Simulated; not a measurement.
`C[CH2][AlH][CH3]` + `BO` → `B[O][AlH][CH3]` + `CC`  (ligand exchange at the Al–C bond)

Program: an electronic-structure code. Geometries: PBE0-D4/def2-TZVP. ΔE: electronic, gas phase. CCSD(T)/CBS is the MP2 limit (def2-TZVPP, def2-QZVPP) plus CCSD(T) − MP2 in def2-TZVPP, frozen cores. This one scheme is used for every species. DFT in def2-TZVPP. B3LYP here is the variant with VWN-RPA as its local correlation; programs differ in this. HSE06 is defined as in plane-wave codes. One conformer a species, not always the lowest.

```csv
level,ΔE (kJ/mol),difference from CCSD(T)/CBS
LDA (SPW92),-149.5,11.0
revPBE-D4,-147.5,13.0
BLYP-D4,-162.4,-1.9
r2SCAN-D4,-162.7,-2.2
B97M-V,-166.4,-5.9
PBE0-D4,-153.0,7.5
B3LYP-D4,-165.2,-4.7
r2SCANh-D4,-162.9,-2.4
HSE06-D4,-152.7,7.8
BHLYP-D4,-171.4,-10.9
CAM-B3LYP-D4,-168.0,-7.5
ωB97M-V,-158.4,2.1
B2PLYP,-168.0,-7.5
PBE-QIDH,-159.7,0.8
PBE,-151.4,9.1
revPBE,-151.9,8.6
BLYP,-166.9,-6.4
PBE0,-155.2,5.3
B3LYP,-168.9,-8.4
r2SCANh,-163.7,-3.2
HSE06,-154.7,5.8
BHLYP,-174.5,-14.0
CAM-B3LYP,-170.2,-9.7
LC-ωPBE,-158.1,2.4
RPA@PBE/def2-TZVPP,-156.6,3.9
HF/def2-SVP,-180.0,-19.5
MP2/def2-SVP,-165.2,-4.7
CCSD/def2-SVP,-165.1,-4.6
CCSD(T)/def2-SVP,-162.7,-2.2
HF/def2-TZVPP,-182.4,-21.9
MP2/def2-TZVPP,-162.4,-1.9
SCS-MP2/def2-TZVPP,-166.1,-5.6
CCSD/def2-TZVPP,-163.5,-3.0
CCSD(T)/def2-TZVPP,-160.3,0.2
HF/def2-QZVPP,-183.6,-23.1
MP2/def2-QZVPP,-162.9,-2.4
SCS-MP2/def2-QZVPP,-166.5,-6.0
HF/CBS(def2),-183.8,-23.3
MP2/CBS(def2),-162.5,-2.0
CCSD/CBS(def2),-163.6,-3.1
CCSD(T)/CBS,-160.5,0
```

(1) What do rigid-rotor, harmonic-oscillator terms from PBE0-D4/def2-TZVP frequencies (298.15 K, 1 bar) make of the CCSD(T)/CBS value? (Estimate.)

Largest T1 diagnostic among the species: 0.014.

Results:

(1) Computed: ΔZPE = +1.7 kJ/mol, ΔH = -158.5 kJ/mol, ΔS = -11 J/(mol·K), ΔG = -155.2 kJ/mol. Modes under 50 cm⁻¹ make the entropy rough.

From PBE to PBE0 (25 % exact exchange), in def2-TZVPP and without D4, ΔE moves by −3.7 kJ/mol. The D4 term adds +3.7 kJ/mol with B3LYP and +2.1 kJ/mol with PBE0; it sums over pairs of atoms, weighted by their polarisabilities, and B3LYP, whose exchange is more repulsive, gets the larger term. Leaving LDA and LC-ωPBE aside and taking each functional with its dispersion term where it has one, the values spread over 24.0 kJ/mol, from BHLYP-D4 to revPBE-D4.

CCSD(T)/CBS has its own doubt, a few kJ/mol and more with outer-core shells, so smaller differences from it don't rank the levels.

Wall times of runs on species here (5 to 13 atoms): HSE06-D4/def2-TZVPP single point, 0.86 s on 2 threads; PBE0-D4/def2-TZVPP single point (4 runs), 0.65 to 3.3 s each on 2 to 4 threads; CAM-B3LYP-D4/def2-TZVPP single point (4 runs), 0.75 to 3.8 s each on 2 to 4 threads; LC-wPBE/def2-TZVPP single point, 3.2 s on 2 threads; PBE0-D4/def2-TZVP relaxation (4 runs), 2.7 s to 1.7 min each on 2 to 4 threads; CCSD(T)/def2-QZVPP single point (2 runs), 37 s to 4.8 min each on 2 threads. They ran on Arm Neoverse V1 or Intel Xeon at 2.8 GHz (where recorded). Some hosts were shared, and the program was a development build.
